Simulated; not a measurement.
Cost and result for the atomization energy of C3H7NSi, SMILES `C#CN(C)[SiH3]` (12 atoms, 11 bonds).

Cartesian coordinates in Å:
```
C -2.2230 -0.6386 1.0206
C -1.1918 -0.3535 0.4679
N -0.0495 -0.0289 -0.1444
C 0.5703 -1.0587 -0.9709
Si 0.7821 1.4258 0.3379
H -3.1384 -0.8826 1.5019
H 0.9180 -1.9039 -0.3691
H 1.4229 -0.6297 -1.4989
H -0.1455 -1.4266 -1.7093
H -0.2253 2.4940 0.5298
H 1.7243 1.7506 -0.7627
H 1.5559 1.2520 1.5972
```

The species carries charge 0 and has multiplicity 1. Geometry: relaxed with PBE0-D4/def2-TZVP. Program: an electronic-structure code. All runs use 4 threads of an AMD EPYC 7R13 on a shared host. Times are those of one run each, without the atoms' runs, and a repeat can differ threefold. Electronic energies, without spin–orbit coupling; frozen cores. CCSD(T)/CBS adds CCSD(T) − MP2 in def2-TZVPP to the MP2 limit, and its time is that of the two runs behind it. T1 = 0.012. HSE06 is the plane-wave form, built on full-range PBE exchange.

CCSD(T)/CBS is a level of theory with its own doubt, some kJ/mol a heavy atom from the limit and from the frozen cores, so smaller differences don't rank the functionals.

| level | functions | wall time |
| --- | --- | --- |
| LDA (SPW92)/def2-TZVPP | 264 | 1.7 s |
| BLYP-D4/def2-TZVPP | 264 | 2.6 s |
| PBE-D4/def2-TZVPP (with forces) | 264 | 3.4 s |
| BHLYP-D4/def2-TZVPP | 264 | 3.7 s |
| HSE06-D4/def2-TZVPP | 264 | 4.4 s |
| CAM-B3LYP-D4/def2-TZVPP | 264 | 4.5 s |
| r2SCAN-D4/def2-TZVPP (with forces) | 264 | 5.5 s |
| CCSD(T)/def2-SVP | 109 | 6 s |
| PBE-QIDH/def2-TZVPP | 264 | 7.5 s |
| B97M-V/def2-TZVPP | 264 | 9.5 s |
| MP2/def2-QZVPP | 508 | 18 s |
| CCSD(T)/def2-TZVPP | 264 | 97 s |
| CCSD(T)/CBS(def2) | – | 110 s |

(1) What atomization energy does each give, and how far from CCSD(T)/CBS? (Best estimate.)

## Answers

(1) Computed: 
```json
{"level": "LDA (SPW92)/def2-TZVPP", "atomization (kcal/mol)": "1239.0", "difference from CCSD(T)/CBS": "156.5", "per bond": "14.2"}
{"level": "BLYP-D4/def2-TZVPP", "atomization (kcal/mol)": "1088.1", "difference from CCSD(T)/CBS": "5.6", "per bond": "0.5"}
{"level": "PBE-D4/def2-TZVPP (with forces)", "atomization (kcal/mol)": "1107.4", "difference from CCSD(T)/CBS": "24.9", "per bond": "2.3"}
{"level": "BHLYP-D4/def2-TZVPP", "atomization (kcal/mol)": "1056.7", "difference from CCSD(T)/CBS": "-25.8", "per bond": "-2.3"}
{"level": "HSE06-D4/def2-TZVPP", "atomization (kcal/mol)": "1088.2", "difference from CCSD(T)/CBS": "5.7", "per bond": "0.5"}
{"level": "CAM-B3LYP-D4/def2-TZVPP", "atomization (kcal/mol)": "1091.5", "difference from CCSD(T)/CBS": "9.0", "per bond": "0.8"}
{"level": "r2SCAN-D4/def2-TZVPP (with forces)", "atomization (kcal/mol)": "1083.1", "difference from CCSD(T)/CBS": "0.6", "per bond": "0.1"}
{"level": "CCSD(T)/def2-SVP", "atomization (kcal/mol)": "1025.3", "difference from CCSD(T)/CBS": "-57.2", "per bond": "-5.2"}
{"level": "PBE-QIDH/def2-TZVPP", "atomization (kcal/mol)": "1077.1", "difference from CCSD(T)/CBS": "-5.4", "per bond": "-0.5"}
{"level": "B97M-V/def2-TZVPP", "atomization (kcal/mol)": "1084.4", "difference from CCSD(T)/CBS": "1.9", "per bond": "0.2"}
{"level": "MP2/def2-QZVPP", "atomization (kcal/mol)": "1087.6", "difference from CCSD(T)/CBS": "5.1", "per bond": "0.5"}
{"level": "CCSD(T)/def2-TZVPP", "atomization (kcal/mol)": "1053.3", "difference from CCSD(T)/CBS": "-29.2", "per bond": "-2.7"}
{"level": "CCSD(T)/CBS(def2)", "atomization (kcal/mol)": "1082.5", "difference from CCSD(T)/CBS": "0.0", "per bond": "0.0"}
```

From BLYP to BHLYP (50 % exact exchange), in def2-TZVPP and without D4, the atomization energy moves by −25.3 kcal/mol: exact exchange takes away binding that semilocal exchange gives to molecules. At CCSD(T), def2-SVP lies −57.2 kcal/mol from the extrapolated value and def2-TZVPP −29.2 kcal/mol: correlation converges slowly with the basis, and small sets miss more of it in the bonded molecule than in its fragments. In def2-TZVPP, CCSD(T) changes the Hartree–Fock value by +271.7 kcal/mol (the triples alone add +16.9 kcal/mol) and MP2 changes it by +288.6 kcal/mol; breaking electron pairs costs correlation energy, which Hartree–Fock lacks.
